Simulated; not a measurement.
Ga2(mu-F)2(F)4 (F6Ga2), SMILES [F][Ga]([F])[F].[F][Ga]([F])[F] (of the two monomers; the molecule is their bridged dimer), neutral, multiplicity 1.

The structure is a stationary point at B3LYP-D3(BJ)/def2-SVP. The isomer is the one that the SMILES or the coordinates give; other isomers of the formula were not compared.

Two levels are set side by side: PBE/def2-SVPD and PBE0/def2-SVPD. Energy differences of separate SCF runs at the same geometry; the states with an electron removed or added have multiplicity 2 and 2. Differences are taken from unrounded values.

```
quantity                            PBE0    PBE  PBE minus PBE0
---------------------------------  -----  -----  --------------
vertical ionisation energy (eV)    14.05  12.87           -1.18
vertical electron affinity (eV)     1.12   1.41            0.29
vertical singlet–triplet gap (eV)   7.63   6.34           -1.30
```
